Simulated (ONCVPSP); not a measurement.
# Nd: ONCV pseudisation with LDA (Perdew-Wang 92), scalar-relativistic reference atom.

```json
{
 "Element": "Nd (Z = 60)",
 "Generator": "ONCVPSP 4.0.1",
 "Type": "optimised norm-conserving Vanderbilt (ONCV)",
 "Functional": "LDA (Perdew-Wang 92)",
 "Relativity": "scalar-relativistic",
 "Frozen core": "[Kr] 4d10",
 "Valence charge": "14",
 "Reference configuration": "4f3 5s2 5p6 5d1 6s2",
 "Partial waves": "5s+6s: rc 2.75 bohr, ncon 4, nbas 7, qcut 3.9 1/bohr, 3 projectors, debl 0.5 Ha; 5p: rc 2.55 bohr, ncon 3, nbas 6, qcut 4.2 1/bohr, 1 projector; 5d: rc 2.50 bohr, ncon 4, nbas 8, qcut 4.5 1/bohr, 2 projectors, debl 2.5 Ha; 4f: rc 1.60 bohr, ncon 4, nbas 8, qcut 12.9 1/bohr, 2 projectors, debl 3.8 Ha",
 "Local potential": "polynomial inside 1.30 bohr (lpopt 5, dvloc0 0 Ha)",
 "Core correction": "Teter function, fcfact 1.5, rcfact 1.05"
}
```

All-electron outer shells of the reference configuration (LDA (PZ), scalar-relativistic, ld1.x):

```tsv
shell	level (eV)	outermost node (bohr)	outermost maximum (bohr)
4d	-123.04	0.29	0.62
5s	-43.83	0.72	1.31
5p	-24.75	0.77	1.46
4f	-7.12	–	0.65
6s	-4.01	1.73	3.55
5d	-3.06	0.87	2.10
```

**Question.** Estimate the cutoffs (Ha) at which the residual kinetic energy of the hardest occupied pseudo-wave falls to 1 and 0.1 mHa per electron.

**Answer.** 60 Ha and 67 Ha.

**Question.** What does a ghost test show?

**Answer.** No bound ghost flagged; GHOST(+) flagged for s at 33.4 eV.

**Question.** Which valence shell sets the plane-wave cutoff?

**Answer.** 4f: 60 Ha for 1 mHa per electron, against 7 Ha for 5d.

Its largest configuration-test error is +354 meV (4f4 5s2 5p6 5d0 6s0). 3 of 4 tests not solved or not reliable. Not counted: 4f4 5s2 5p6 5d0 6s0 6p1 (all-electron energy unsafe for a near-neutral lanthanide with less than one 5d electron, printed error +487 meV).

The ONCVPSP run behind this took 7.2 s of wall time on one thread (processor not recorded).
